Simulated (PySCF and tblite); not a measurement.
Values are calculated unless marked as measured or tabulated.
Stationary points of C$_{3}$H$_{12}$P$_{2}$SSi$_{2}$ at GFN2-xTB, in Å:

Structure A

```
 1 C     3.547    0.957    0.214
 2 S     2.675   -0.265   -0.812
 3 Si    1.042   -0.757    0.493
 4 C    -0.279   -1.639   -0.564
 5 C    -1.100   -0.608   -1.333
 6 Si   -1.669    0.797   -0.156
 7 P    -3.441    0.034    1.005
 8 P     0.085    1.140    1.224
 9 H     2.825    1.650    0.637
10 H     4.090    0.443    1.000
11 H     4.238    1.482   -0.437
12 H     1.536   -1.581    1.602
13 H    -0.935   -2.202    0.103
14 H     0.175   -2.354   -1.250
15 H    -0.483   -0.176   -2.123
16 H    -1.952   -1.088   -1.817
17 H    -1.887    2.045   -0.907
18 H    -3.618    1.204    1.721
19 H    -4.367    0.405    0.048
20 H    -0.491    0.526    2.319
```

Structure B

```
 1 C     3.617    0.672    0.648
 2 S     2.766   -0.322   -0.612
 3 Si    0.915   -0.651    0.433
 4 C    -0.323   -1.478   -0.765
 5 C    -1.222   -0.431   -1.416
 6 Si   -1.855    0.783   -0.070
 7 P    -3.224   -0.392    1.267
 8 P    -0.009    1.278    1.126
 9 H     2.960    1.469    0.985
10 H     3.895    0.034    1.481
11 H     4.504    1.087    0.182
12 H     1.192   -1.481    1.609
13 H    -0.938   -2.162   -0.178
14 H     0.187   -2.070   -1.524
15 H    -0.652    0.126   -2.161
16 H    -2.046   -0.915   -1.940
17 H    -2.412    2.004   -0.674
18 H    -3.602    0.689    2.039
19 H    -4.320   -0.262    0.434
20 H     0.530    2.050    0.115
```

Structure C

```
 1 C     3.529    0.890    0.284
 2 S     2.808   -0.356   -0.821
 3 Si    1.100   -0.884    0.369
 4 C    -0.283   -1.634   -0.704
 5 C    -1.129   -0.568   -1.393
 6 Si   -1.805    0.731   -0.157
 7 P    -3.566   -0.117    0.956
 8 P    -0.010    0.848    1.108
 9 H     2.747    1.579    0.595
10 H     3.969    0.400    1.147
11 H     4.293    1.415   -0.279
12 H     1.540   -1.747    1.464
13 H    -0.916   -2.230   -0.045
14 H     0.136   -2.312   -1.448
15 H    -0.519   -0.052   -2.135
16 H    -1.951   -1.047   -1.930
17 H    -2.022    2.030   -0.810
18 H    -3.757    1.014    1.730
19 H    -4.494    0.294    0.015
20 H     0.331    1.746    2.052
```

The path came from a restrained scan, a climbing-image band and a saddle search at GFN2-xTB; energies are PBE0/pcSseg-1 + D3(BJ)//GFN2-xTB, thermal terms GFN2-xTB.

Task: Which structure is a saddle point, and along which motion?

Result: C: one imaginary mode (536i cm⁻¹ at GFN2-xTB, mostly on H20, P8), along the pyramidal inversion at P8.

Task: Give their symmetry and energies above the lowest.

Result: A C1, 0.0 kcal/mol; B C1, 1.1 kcal/mol; C C1, 18.6 kcal/mol.

Time and hardware: the calculation behind this (20 atoms in its input) took 5.7 min of wall time on one thread of Arm Neoverse N1, with a peak memory of 1.1 GiB. The host was shared with other jobs.
